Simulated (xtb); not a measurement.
xtb input (GFN2-xTB):

```bash
xtb mol.xyz --gfn 2 --sp --chrg -1 --uhf 0
```
mol.xyz:
```
3

Sb     0.02751536     0.00807482     0.64696714
Cl     0.98575062    -1.59704276    -0.99434820
Cl    -1.06829669     1.57281829    -0.94655323
```

Output:

```
           -------------------------------------------------
          |                Calculation Setup                |
           -------------------------------------------------

           -------------------------------------------------
          |                 G F N 2 - x T B                 |
           -------------------------------------------------

        Reference                      10.1021/acs.jctc.8b01176
      * Hamiltonian:
        H0-scaling (s, p, d)           1.850000    2.230000    2.230000
        zeta-weighting                 0.500000
      * Dispersion:
        s8                             2.700000
        a1                             0.520000
        a2                             5.000000
        s9                             5.000000
      * Repulsion:
        kExp                           1.500000    1.000000
        rExp                           1.000000
      * Coulomb:
        alpha                          2.000000
        third order                    shell-resolved
        anisotropic                    true
        a3                             3.000000
        a5                             4.000000
        cn-shift                       1.200000
        cn-exp                         4.000000
        max-rad                        5.000000

          ...................................................
          :                      SETUP                      :
          :.................................................:
          :  # basis functions                  30          :
          :  # atomic orbitals                  27          :
          :  # shells                            9          :
          :  # electrons                        20          :
          :  max. iterations                   250          :
          :  Hamiltonian                  GFN2-xTB          :
          :  restarted?                      false          :
          :  GBSA solvation                  false          :
          :  PC potential                    false          :
          :  electronic temp.          300.0000000     K    :
          :  accuracy                    1.0000000          :
          :  -> integral cutoff          0.2500000E+02      :
          :  -> integral neglect         0.1000000E-07      :
          :  -> SCF convergence          0.1000000E-05 Eh   :
          :  -> wf. convergence          0.1000000E-03 e    :
          :  Broyden damping             0.4000000          :
          :  net charge                         -1          :
          :  unpaired electrons                  0          :
          ...................................................

 iter      E             dE          RMSdq      gap      omega  full diag
   1    -11.6032872 -0.116033E+02  0.281E+01    1.56       0.0  T
   2    -11.6378581 -0.345710E-01  0.106E+01    1.88       1.0  T
   3    -11.6382620 -0.403829E-03  0.285E+00    2.00       1.0  T
   4    -11.6384754 -0.213403E-03  0.665E-01    2.01       1.0  T
   5    -11.6385556 -0.801713E-04  0.190E-01    2.02       1.0  T
   6    -11.6385842 -0.286251E-04  0.555E-02    2.03       1.0  T
   7    -11.6385858 -0.161037E-05  0.325E-02    2.03       1.8  T
   8    -11.6385860 -0.241282E-06  0.488E-03    2.02      11.8  T
   9    -11.6385860 -0.199738E-07  0.223E-03    2.02      25.9  T
  10    -11.6385860 -0.232836E-08  0.789E-04    2.02      73.2  T
  11    -11.6385860 -0.185125E-09  0.327E-05    2.02    1766.5  T

   *** convergence criteria satisfied after 11 iterations ***

         #    Occupation            Energy/Eh            Energy/eV
      -------------------------------------------------------------
         1        2.0000           -0.8636933             -23.5023
       ...           ...                  ...                  ...
         4        2.0000           -0.2591495              -7.0518
         5        2.0000           -0.2435163              -6.6264
         6        2.0000           -0.2434228              -6.6239
         7        2.0000           -0.2404497              -6.5430
         8        2.0000           -0.2365512              -6.4369
         9        2.0000           -0.2309172              -6.2836
        10        2.0000           -0.1226292              -3.3369 (HOMO)
        11                         -0.0482199              -1.3121 (LUMO)
        12                         -0.0456077              -1.2410
        13                          0.1972848               5.3684
        14                          0.2135940               5.8122
        15                          0.2361877               6.4270
       ...                                ...                  ...
        27                          0.8289403              22.5566
      -------------------------------------------------------------
                  HL-Gap            0.0744094 Eh            2.0248 eV
             Fermi-level           -0.0854245 Eh           -2.3245 eV

 SCC (total)                   0 d,  0 h,  0 min,  0.003 sec
 SCC setup                      ...        0 min,  0.000 sec (  2.414%)
 Dispersion                     ...        0 min,  0.000 sec (  0.681%)
 classical contributions        ...        0 min,  0.000 sec (  0.338%)
 integral evaluation            ...        0 min,  0.001 sec ( 20.527%)
 iterations                     ...        0 min,  0.001 sec ( 50.124%)
 molecular gradient             ...        0 min,  0.001 sec ( 23.654%)
 printout                       ...        0 min,  0.000 sec (  2.024%)

         :::::::::::::::::::::::::::::::::::::::::::::::::::::
         ::                     SUMMARY                     ::
         :::::::::::::::::::::::::::::::::::::::::::::::::::::
         :: total energy             -11.637854710197 Eh    ::
         :: gradient norm              0.011716871728 Eh/a0 ::
         :: HOMO-LUMO gap              2.024782016301 eV    ::
         ::.................................................::
         :: SCC energy               -11.638585951693 Eh    ::
         :: -> isotropic ES            0.128097779467 Eh    ::
         :: -> anisotropic ES         -0.009616467385 Eh    ::
         :: -> anisotropic XC         -0.005308772577 Eh    ::
         :: -> dispersion             -0.002803470007 Eh    ::
         :: repulsion energy           0.000731241496 Eh    ::
         :: add. restraining           0.000000000000 Eh    ::
         :: total charge              -1.000000000000 e     ::
         :::::::::::::::::::::::::::::::::::::::::::::::::::::

           -------------------------------------------------
          |                Property Printout                |
           -------------------------------------------------

    * Orbital Energies and Occupations

         #    Occupation            Energy/Eh            Energy/eV
      -------------------------------------------------------------
         1        2.0000           -0.8636933             -23.5023
         2        2.0000           -0.8631650             -23.4879
         3        2.0000           -0.5293020             -14.4030
         4        2.0000           -0.2591495              -7.0518
         5        2.0000           -0.2435163              -6.6264
         6        2.0000           -0.2434228              -6.6239
         7        2.0000           -0.2404497              -6.5430
         8        2.0000           -0.2365512              -6.4369
         9        2.0000           -0.2309172              -6.2836
        10        2.0000           -0.1226292              -3.3369 (HOMO)
        11                         -0.0482199              -1.3121 (LUMO)
        12                         -0.0456077              -1.2410
        13                          0.1972848               5.3684
Note: The following floating-point exceptions are signalling: IEEE_UNDERFLOW_FLAG IEEE_DENORMAL
normal termination of xtb
        14                          0.2135940               5.8122
        15                          0.2361877               6.4270
        16                          0.2365919               6.4380
        17                          0.2367510               6.4423
        18                          0.2370100               6.4494
        19                          0.2380886               6.4787
        20                          0.2381432               6.4802
        21                          0.2381483               6.4803
       ...                                ...                  ...
        27                          0.8289403              22.5566
      -------------------------------------------------------------
                  HL-Gap            0.0744094 Eh            2.0248 eV
             Fermi-level           -0.0854245 Eh           -2.3245 eV

     #   Z          covCN         q      C6AA      α(0)
     1  51 Sb       1.595     0.110   415.696    40.004
     2  17 Cl       0.797    -0.555   117.637    16.592
     3  17 Cl       0.797    -0.555   117.637    16.592

 Mol. C6AA /au·bohr⁶  :       1750.256922
 Mol. C8AA /au·bohr⁸  :     122057.171525
 Mol. α(0) /au        :         73.187361

Wiberg/Mayer (AO) data.
largest (>0.10) Wiberg bond orders for each atom

 ---------------------------------------------------------------------------
     #   Z sym  total        # sym  WBO       # sym  WBO       # sym  WBO
 ---------------------------------------------------------------------------
     1  51 Sb   1.529 --     2 Cl   0.764     3 Cl   0.764
     2  17 Cl   0.776 --     1 Sb   0.764
     3  17 Cl   0.776 --     1 Sb   0.764
 ---------------------------------------------------------------------------

Topologies differ in total number of bonds
Writing topology from bond orders to xtbtopo.mol

molecular dipole:
                 x           y           z       tot (Debye)
 q only:        0.092       0.027       2.170
   full:        0.082       0.024       1.919       4.882
molecular quadrupole (traceless):
                xx          xy          yy          xz          yz          zz
 q only:        2.577       9.675      -6.079      -0.082      -0.292       3.502
  q+dip:        2.947      11.348      -7.204      -0.086      -0.340       4.257
   full:        0.876       8.756      -6.962       0.112      -0.210       6.086

           -------------------------------------------------
          | TOTAL ENERGY              -11.637854710197 Eh   |
          | GRADIENT NORM               0.011716871728 Eh/α |
          | HOMO-LUMO GAP               2.024782016301 eV   |
           -------------------------------------------------

------------------------------------------------------------------------
------------------------------------------------------------------------
 total:
 SCF:
```
